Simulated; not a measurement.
Calculated with an electronic-structure code (gas phase, PBE0-D4/def2-TZVP geometries, no zero-point term in ΔE). CCSD(T)/CBS adds triple-zeta CCSD(T) − MP2 to the extrapolated MP2 energy (def2 sets, frozen cores). This one scheme is used for every species. Functionals use def2-TZVPP. B3LYP here is the variant with VWN-RPA as its local correlation; programs differ in this. Scalar relativity is left out up to krypton. Each species was taken in one conformer, which may not be the lowest.

Reaction (ligand exchange at a Zn–O bond): `C[O][ZnH]` + `OCF` → `FC[O][ZnH]` + CH₃OH

```tsv
level	ΔE (kcal/mol)
PBE0-D4	-5.5
ωB97M-V	-6.3
PBE0	-5.4
B3LYP	-5.0
MP2/def2-TZVPP	-5.6
CCSD/def2-TZVPP	-6.2
SCS-MP2/def2-QZVPP	-5.7
MP2/CBS(def2)	-5.5
```

Problem. What does CCSD(T)/CBS give? (Estimate.)

Solution. The calculation gave: -6.1 kcal/mol. The listed levels differ from it by 0.6, -0.2, 0.7, 1.1, 0.5, -0.1, 0.4, 0.6 kcal/mol.

Largest T1 diagnostic among the species: 0.017.

Wall-clock time of a run on species here: CCSD(T)/def2-QZVPP single point, 87 s. It ran on 2 threads (processor not recorded). Development build of the program.
